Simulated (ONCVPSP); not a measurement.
## Plane-wave convergence, ONCV potential for astatine

astatine (At), optimised norm-conserving Vanderbilt (ONCV), made with ONCVPSP 4.0.1 (PBE, scalar-relativistic). Core [Xe] 4f14 5d10, reference 6s2 6p5. Waves: 6s: rc 1.65 bohr, ncon 4, nbas 8, qcut 3.1 1/bohr, 2 projectors, debl 2.9 Ha; 6p: rc 1.90 bohr, ncon 4, nbas 9, qcut 4.4 1/bohr, 1 projector. Local part: polynomial inside 1.45 bohr (lpopt 5, dvloc0 6 Ha). Core correction: none.

Task: For each optimised wave give the share of its norm inside rc, the residual kinetic energy above qcut (Ha) and the cutoffs (Ha) for errors of 10, 1, 0.1 and 0.01 mHa per electron.

Result:

```
         wave  norm inside rc  residual KE  10 mHa  1 mHa  0.1 mHa  0.01 mHa
           6s           0.333      2.7e-02     6.8   28.5     55.2      63.3
s projector 2           0.088      1.3e-01    14.9   75.0     89.8     118.0
           6p           0.222      1.1e-04     4.6    7.3     10.1      71.2
```

The occupied waves need 28 Ha and 55 Ha for 1 and 0.1 mHa. Note: no bound ghost flagged; GHOST(+) flagged for s at 70.5 eV.

Time and hardware: the ONCVPSP run behind this took 2.5 s of wall time on one thread (processor not recorded).
